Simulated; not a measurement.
Nudged elastic band run: CH₆FNSi

Input:

```yaml
crystal:
  periodic: [false, false, false]
  atoms:
    - { symbol: C, position_ang: [-0.855796, 0.858907, -0.709088] }
    - { symbol: "N", position_ang: [-0.506494, -0.082559, 0.3289] }
    - { symbol: Si, position_ang: [1.034208, -0.737097, 0.618452] }
    - { symbol: F, position_ang: [1.445433, -1.922119, -0.408887] }
    - { symbol: H, position_ang: [-1.324108, 0.385581, -1.581139] }
    - { symbol: H, position_ang: [-1.538829, 1.629788, -0.336803] }
    - { symbol: H, position_ang: [0.043762, 1.370709, -1.061885] }
    - { symbol: H, position_ang: [-1.300079, -0.527427, 0.760191] }
    - { symbol: H, position_ang: [1.034477, -1.340793, 1.962541] }
    - { symbol: H, position_ang: [2.050526, 0.313909, 0.430819] }
basis:
  gaussian: { orbitals: def2-SVP }
hamiltonian:
  xc: { name: BHLYP }
  dispersion: d4
neb:
  order_check: false
  images: 6
  f_tol: 0.05
  max_iterations: 51
  climbing: false
  final_atoms:
    - { symbol: C, position_ang: [-0.97890554, 0.60177513, -0.80785539] }
    - { symbol: "N", position_ang: [-0.36869249, 0.20501863, 0.43929364] }
    - { symbol: Si, position_ang: [1.03550839, -0.73378254, 0.61972067] }
    - { symbol: F, position_ang: [2.40921014, 0.08797037, 0.36301635] }
    - { symbol: H, position_ang: [-2.0702332, 0.52293849, -0.76228872] }
    - { symbol: H, position_ang: [-0.72653188, 1.62744001, -1.10416483] }
    - { symbol: H, position_ang: [-0.64300975, -0.0601416, -1.61087433] }
    - { symbol: H, position_ang: [-0.7018432, 0.71760578, 1.23912818] }
    - { symbol: H, position_ang: [1.03029435, -1.81137506, -0.38604264] }
    - { symbol: H, position_ang: [1.0973032, -1.20855022, 2.01316808] }
  initial_path:
    images:
      - { positions_ang: [[-0.855796, 0.858907, -0.709088], [-0.506494, -0.082559, 0.3289], [1.034208, -0.737097, 0.618452], [1.445433, -1.922119, -0.408887], [-1.324108, 0.385581, -1.581139], [-1.538829, 1.629788, -0.336803], [0.043762, 1.370709, -1.061885], [-1.300079, -0.527427, 0.760191], [1.034477, -1.340793, 1.962541], [2.050526, 0.313909, 0.430819]] }
      - { positions_ang: [[-0.86138528, 0.79793855, -0.72301477], [-0.40779069, 0.07835212, 0.36196025], [1.03596298, -0.71903149, 0.61212917], [1.49754476, -1.66845075, -0.52931236], [-1.37488776, 0.21534252, -1.43374396], [-1.56220417, 1.60149663, -0.42449164], [-0.03706755, 1.25332455, -1.22199198], [-1.15103397, -0.29062362, 0.87831742], [0.86367403, -1.5029986, 1.76271039], [2.08028765, 0.18354909, 0.72053847]] }
      - { positions_ang: [[-0.86697457, 0.73697009, -0.73694154], [-0.30908737, 0.23926324, 0.39502049], [1.03771795, -0.70096598, 0.60580634], [1.54965653, -1.4147825, -0.64973772], [-1.42566752, 0.04510403, -1.28634892], [-1.58557934, 1.57320526, -0.51218028], [-0.1178971, 1.1359401, -1.38209895], [-1.00198895, -0.05382024, 0.99644385], [0.69287107, -1.66520419, 1.56287978], [2.1100493, 0.05318919, 1.01025795]] }
      - { positions_ang: [[-0.87256385, 0.67600164, -0.7508683], [-0.21038406, 0.40017436, 0.42808074], [1.03947293, -0.68290047, 0.59948351], [1.60176829, -1.16111424, -0.77016308], [-1.47644728, -0.12513445, -1.13895388], [-1.60895451, 1.54491389, -0.59986892], [-0.19872665, 1.01855565, -1.54220593], [-0.85294392, 0.18298314, 1.11457027], [0.5220681, -1.82740979, 1.36304917], [2.13981094, -0.07717072, 1.29997742]] }
      - { positions_ang: [[-0.89015093, 0.63926851, -0.76497793], [-0.19069813, 0.44125687, 0.44385126], [1.0396587, -0.68242697, 0.59966475], [1.73945074, -0.87395862, -0.65989118], [-1.58303659, -0.10551195, -1.02197527], [-1.49291206, 1.54457846, -0.70949204], [-0.2968369, 0.81414842, -1.62063297], [-0.76748166, 0.36084497, 1.18298987], [0.52147058, -1.89463579, 1.02753722], [2.00363626, -0.29466489, 1.52602729]] }
      - { positions_ang: [[-0.9197358, 0.62677072, -0.77927042], [-0.25002958, 0.36251079, 0.44233205], [1.03827526, -0.69954549, 0.60635006], [1.96270388, -0.55331562, -0.318922], [-1.74543546, 0.10397153, -0.93541308], [-1.237452, 1.57219898, -0.84104963], [-0.41222785, 0.52271841, -1.61738009], [-0.74560218, 0.47976524, 1.20170264], [0.6910785, -1.86688222, 0.55634394], [1.70152524, -0.59929333, 1.68840755]] }
      - { positions_ang: [[-0.94932067, 0.61427293, -0.79356291], [-0.30936104, 0.28376471, 0.44081284], [1.03689182, -0.71666402, 0.61303536], [2.18595701, -0.23267262, 0.02204717], [-1.90783433, 0.31345501, -0.8488509], [-0.98199194, 1.5998195, -0.97260723], [-0.5276188, 0.2312884, -1.61412721], [-0.72372269, 0.59868551, 1.22041541], [0.86068642, -1.83912864, 0.08515065], [1.39941422, -0.90392178, 1.85078781]] }
      - { positions_ang: [[-0.97890554, 0.60177513, -0.80785539], [-0.36869249, 0.20501863, 0.43929364], [1.03550839, -0.73378254, 0.61972067], [2.40921014, 0.08797037, 0.36301635], [-2.0702332, 0.52293849, -0.76228872], [-0.72653188, 1.62744001, -1.10416483], [-0.64300975, -0.0601416, -1.61087433], [-0.7018432, 0.71760578, 1.23912818], [1.03029435, -1.81137506, -0.38604264], [1.0973032, -1.20855022, 2.01316808]] }
```

Command:

```bash
$ dft run input.yaml --threads 1 --pin off --max-ram 2048MiB --backend cpu --events-out ev --progress --plain --runs-dir out
```

Output, in part (warnings, iteration lines, the closing report on the highest movable image, with atoms numbered from 0):

```
NEB end point (image 0): max|allowed force component| = 7.364e-3 eV/Å (the criterion of neb.relax_end_points is 1.000e-2)
NEB end point (image 7): max|allowed force component| = 7.439e-3 eV/Å (the criterion of neb.relax_end_points is 1.000e-2)
NEB iter   1: max|band force component| = 1.800e1 eV/Å  barrier→ = 5.8345 eV  barrier← = 5.8344 eV  Δτ_max = 0.1978 Å  (194 SCF iters)
NEB iter   2: max|band force component| = 6.870e0 eV/Å  barrier→ = 1.2370 eV  barrier← = 1.2370 eV  Δτ_max = 0.1031 Å  (170 SCF iters)
NEB iter   3: max|band force component| = 2.825e0 eV/Å  barrier→ = 0.3232 eV  barrier← = 0.3232 eV  Δτ_max = 0.0784 Å  (169 SCF iters)
NEB iter   4: max|band force component| = 8.915e-1 eV/Å  barrier→ = 0.2059 eV  barrier← = 0.2059 eV  Δτ_max = 0.1074 Å  (173 SCF iters)
NEB iter   5: max|band force component| = 2.741e-1 eV/Å  barrier→ = 0.1910 eV  barrier← = 0.1909 eV  Δτ_max = 0.1512 Å  (171 SCF iters)
NEB iter   6: max|band force component| = 3.239e-1 eV/Å  barrier→ = 0.1871 eV  barrier← = 0.1871 eV  Δτ_max = 0.0756 Å  (171 SCF iters)
NEB iter   7: max|band force component| = 1.837e-1 eV/Å  barrier→ = 0.1774 eV  barrier← = 0.1774 eV  Δτ_max = 0.0755 Å  (174 SCF iters)
NEB iter   8: max|band force component| = 1.679e-1 eV/Å  barrier→ = 0.1690 eV  barrier← = 0.1690 eV  Δτ_max = 0.0756 Å  (162 SCF iters)
NEB iter   9: max|band force component| = 9.188e-2 eV/Å  barrier→ = 0.1619 eV  barrier← = 0.1619 eV  Δτ_max = 0.0413 Å  (168 SCF iters)
NEB iter  10: max|band force component| = 5.776e-2 eV/Å  barrier→ = 0.1601 eV  barrier← = 0.1600 eV  Δτ_max = 0.0081 Å  (162 SCF iters)
NEB iter  11: max|band force component| = 3.433e-2 eV/Å  barrier→ = 0.1602 eV  barrier← = 0.1602 eV  Δτ_max = 0.0000 Å  (291 SCF iters)
Total energy: -13212.28927155 eV, -485.5426751182 hartree
Atom 0 at    -0.962311     0.648041    -0.782688 Å, force    -0.004616    -0.003659     0.005883 eV/Å
Atom 1 at    -0.367355     0.207444     0.458477 Å, force     0.016165     0.016917    -0.000675 eV/Å
Atom 2 at     1.049888    -0.723198     0.635062 Å, force    -0.000449    -0.005671    -0.002912 eV/Å
Atom 3 at     1.796522    -0.664340    -0.797755 Å, force     0.008521     0.023638     0.006368 eV/Å
Atom 4 at    -1.937633     0.185769    -0.977431 Å, force    -0.005169    -0.015858     0.006238 eV/Å
Atom 5 at    -1.096855     1.735675    -0.799021 Å, force    -0.010059    -0.007352    -0.015238 eV/Å
Atom 6 at    -0.303171     0.393852    -1.614117 Å, force    -0.004068    -0.012773     0.000711 eV/Å
Atom 7 at    -0.878679     0.476726     1.282076 Å, force     0.014281     0.036561     0.004832 eV/Å
Atom 8 at     0.847116    -2.159524     0.926448 Å, force    -0.005420    -0.011128    -0.026152 eV/Å
Atom 9 at     1.935576    -0.151545     1.672049 Å, force    -0.009187    -0.020677     0.020946 eV/Å
Dipole moment:    -0.363212     0.137633     0.251266 e Å
```

The run converged. No image climbed, so the highest image needn't sit at the top of the path.

Final band (atoms are numbered from 1 in the order of the input):

```tsv
image	path coordinate (Å)	energy (eV)	dihedral H8–N2–Si3–F4 (°)
0	0.00	0.000	87
1	0.87	0.029	107
2	1.74	0.083	137
3	2.60	0.158	167
4	3.47	0.160	-166
5	4.34	0.085	-137
6	5.20	0.029	-107
7	6.07	0.000	-87
```

Run time: 3.6 min on 1 thread of Intel(R) Xeon(R) Platinum 8488C (Sapphire Rapids) (shared host), peak memory 0.19 GiB.
